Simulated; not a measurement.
Values are calculated unless marked as measured or tabulated.
All-electron atom: Mc in [Rn] 5f14 6d10 7s2 7p2 7d1 (a chosen configuration; the ground configuration is not known).

Code: a radial shooting solver on a logarithmic mesh with Libxc functionals. Model: scalar-relativistic Kohn-Sham, SCAN, spin-unpolarised, spherical densities, finite nucleus; meta-GGA in the generalised Kohn-Sham scheme; Fermi nuclear charge, rms radius 6.1 fm (estimated from 0.836 A^(1/3) + 0.57 fm).

Energy parts (eV):
| part | energy |
|---|---|
| total | -1372377.61 |
| kinetic | 1862598.55 |
| electron-nucleus | -3698052.52 |
| Hartree | 482640.91 |
| exchange-correlation | -19564.55 |

Orbitals (lengths in bohr, moments of r in powers of bohr; r(90%) holds 90 % of the orbital's charge):
\begin{tabular}{lrrrrr}
orbital & occ. & eigenvalue (eV) & r(90%) & <r> & <1/r> \\ \hline
1s & 2 & -207052.3 & 0.0179 & 0.009298 & 201.3 \\
2s & 2 & -42789.06 & 0.0621 & 0.03908 & 47.52 \\
2p & 6 & -31481.65 & 0.0662 & 0.04012 & 32.57 \\
3s & 2 & -11572.54 & 0.151 & 0.1024 & 16.77 \\
3p & 6 & -8562.666 & 0.170 & 0.1131 & 12.77 \\
3d & 10 & -6834.822 & 0.162 & 0.1048 & 11.41 \\
4s & 2 & -3369.187 & 0.312 & 0.2185 & 7.294 \\
4p & 6 & -2395.901 & 0.357 & 0.2476 & 5.830 \\
4d & 10 & -1736.618 & 0.377 & 0.2561 & 5.192 \\
4f & 14 & -1139.914 & 0.368 & 0.2426 & 4.816 \\
5s & 2 & -905.5809 & 0.604 & 0.4301 & 3.453 \\
5p & 6 & -580.9753 & 0.706 & 0.4999 & 2.796 \\
5d & 10 & -337.5881 & 0.806 & 0.5612 & 2.397 \\
5f & 14 & -116.8655 & 0.979 & 0.6552 & 1.975 \\
6s & 2 & -179.9877 & 1.21 & 0.8654 & 1.596 \\
6p & 6 & -90.5160 & 1.53 & 1.080 & 1.220 \\
6d & 10 & -26.2978 & 2.16 & 1.465 & 0.8818 \\
7s & 2 & -22.6544 & 2.96 & 2.055 & 0.6260 \\
7p & 2 & -7.6325 & 4.41 & 2.994 & 0.4173 \\
7d & 1 & -0.6456 & 14.4 & 9.297 & 0.1331 \\
\end{tabular}

The highest occupied level is 7d at -0.646 eV. The density falls to 0.001 e/bohr^3 at r = 4.63 bohr. The electron density at the nucleus is 5.382e+07 e/bohr^3 (large components only). Summed over all electrons, <r^2> = 180.0 bohr^2, which gives a Langevin (diamagnetic) susceptibility term of -143 x 10^-6 cm^3/mol.

Timing: the run behind this took 0.21 s of wall time on one thread (processor not recorded).
